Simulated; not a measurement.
Fm3+, 97 electrons, occupied as [Rn] 5f11. All-electron calculation, scalar-relativistic Kohn-Sham, PBE, spin-polarised, spherical densities, finite nucleus; open shells are filled with parallel spins first (spin-orbit coupling, left out, can overturn this in heavy ions); Fermi nuclear charge, rms radius 5.89 fm (estimated from 0.836 A^(1/3) + 0.57 fm). Program: a radial shooting solver on a logarithmic mesh with Libxc functionals.

X-ray form factor f0, the Fourier transform of the density (f0(0) = 97):

sin(theta)/lambda (1/angstrom),f0 (electrons)
0.05,96.126
0.1,93.645
0.15,89.926
0.2,85.450
0.25,80.674
0.3,75.950
0.4,67.410
0.5,60.386
0.6,54.643
0.8,45.758
1,39.164
1.25,32.901
1.5,27.881
2,20.253

The run behind this took 0.49 s (wall time) on one thread (processor not recorded).
